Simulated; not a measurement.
Reactions of `[SiH3][O][GeH]`.

Computed with an electronic-structure code on PBE0-D4/def2-TZVP structures; ΔE is electronic, products minus reactants. CBS: MP2 limit from def2 TZ/QZ plus the TZ coupled-cluster correction, frozen cores. This one scheme is used for every species. Elements past krypton have def2 core potentials. For Br, Ga, Ge, In outer-core shells are correlated without core-valence functions, which leaves a few kJ/mol of doubt a bond. Scalar relativity is left out up to krypton. Each species was taken in one conformer, which may not be the lowest.

Order these by ΔE at CCSD(T)/CBS, lowest first. (Estimate.)
A. `[SiH3][O][GeH]` + `CS[Si]O` → `CS[Si]O[SiH3]` + `[OH][GeH]`
B. `[SiH3][O][GeH]` + `CN[SiH](O)O` → `CN([SiH3])[SiH](O)O` + `[OH][GeH]`
C. `[SiH3][O][GeH]` + `C[S][In]([F])[F]` → `C[S][GeH]` + `[F][In]([F])[O][SiH3]`
D. `[SiH3][O][GeH]` + `[OH][GeH2][F]` → `[OH][GeH]([F])[SiH3]` + `[OH][GeH]`
E. `[SiH3][O][GeH]` + `[OH][In]([OH])[Cl]` → `[OH][GeH]` + `[OH][In]([Cl])[O][SiH3]`
F. `[SiH3][O][GeH]` + HBr → `[GeH][Br]` + `O[SiH3]`
G. `[SiH3][O][GeH]` + NH₃ → `[NH2][GeH]` + `O[SiH3]`
H. `[SiH3][O][GeH]` + `[NH2][Ga]([Cl])[Cl]` → `[NH2][Ge][O][SiH3]` + `[Cl][GaH][Cl]`

H (-53.4 kJ/mol), F (-40.3 kJ/mol), E (-8.1 kJ/mol), A (0.0 kJ/mol), G (+11.2 kJ/mol), C (+22.3 kJ/mol), B (+42.4 kJ/mol), D (+77.8 kJ/mol).

Largest T1 diagnostic: 0.017, for `[F][In]([F])[O][SiH3]`.

Wall times of runs on species here (2 to 15 atoms): PBE0-D4/def2-TZVP relaxation (21 runs), 2.4 s to 3.7 min each on 2 to 4 threads, plus one NVIDIA H100 GPU for one of the runs; PBE0-D4/def2-TZVP vibrational analysis (17 runs), 3.5 s to 4.5 min each on 2 to 4 threads. They ran on various AMD EPYC, Arm Neoverse and Intel Xeon processors (where recorded). Some hosts and some GPUs were shared, and the program was a development build.
